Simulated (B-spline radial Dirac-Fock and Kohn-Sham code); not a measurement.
**Binding energies of Pa⁸⁰⁺ at several levels of theory**

System: the Pa⁸⁰⁺ ion in the configuration 1s2 2s2 2p6 3s1.

The density-functional columns are spherical, spin-unpolarised Dirac-Kohn-Sham results without Breit or QED terms: −ε is minus the orbital energy of the initial state and ΔSCF the difference of two total energies. The reference in the last column comes from multi-electron Dirac-Fock with separately optimised hole states, Breit and Lamb-shift corrections added in first order. All numbers are from a radial atomic solver, in eV; a selection of levels is shown. The Kohn-Sham columns are given as differences from the reference. For the 1s level of heavy atoms much of the gap between ΔSCF and the reference is the Breit and QED part, -692.7 eV here; for other levels the error of the functional can be larger.

```csv
level,LDA −ε − DF,LDA ΔSCF − DF,Dirac-Fock
L2 (2p1/2),-120.9,+135.1,28131.0
L3 (2p3/2),-158.9,+52.0,24431.9
M1 (3s),-53.5,+23.3,11836.3
```

For the outermost level NIST gives 11840 ± 150 eV (theoretical); the differences from it are LDA −ε -57.23, LDA ΔSCF +19.52, Dirac-Fock -3.74 eV.

Values without a named source are computed, but for edge energies of neutral atoms, which are taken from tables.
